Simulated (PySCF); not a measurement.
imidazole (C$_{3}$H$_{4}$N$_{2}$), singlet, at a GFN2-xTB geometry.

Here is a job for PySCF.
```python
from pyscf import gto, scf, mp

mol = gto.M(
    atom='''
C    -0.879269   -0.763397    0.048585
C    -0.962022    0.564327   -0.254218
N     0.318058    1.038099   -0.184916
C     1.103340   -0.013495    0.152381
N     0.411577   -1.105822    0.298599
H    -1.662052   -1.492458    0.102696
H    -1.792416    1.191529   -0.504419
H     0.610086    1.986625   -0.353685
H     2.164639    0.063751    0.279140
''',
    basis='6-31g*',
    charge=0,
    spin=0,
    verbose=3,
    cart=True,
)

mf = scf.RHF(mol)
mf.kernel()

pt = mp.MP2(mf)
pt.kernel()
print('E(MP2) = %.10f' % pt.e_tot)
```

Problem. Predict the MP2 correlation energy from MP2/6-31G* (PySCF).

Solution. -0.7260 Eh

Problem. Give the total energy at the level MP2/6-31G*.

Solution. -225.5397 Eh

Problem. What SCF-reference dipole moment does MP2/6-31G* give?

Solution. 3.88 D

Problem. What is the computed SCF-reference Mulliken (on the basis functions themselves) charges in atom order (MP2/6-31G*)?

Solution. C1 -0.05, C2 -0.02, N3 -0.71, C4 0.26, N5 -0.51, H6 0.20, H7 0.22, H8 0.40, H9 0.21
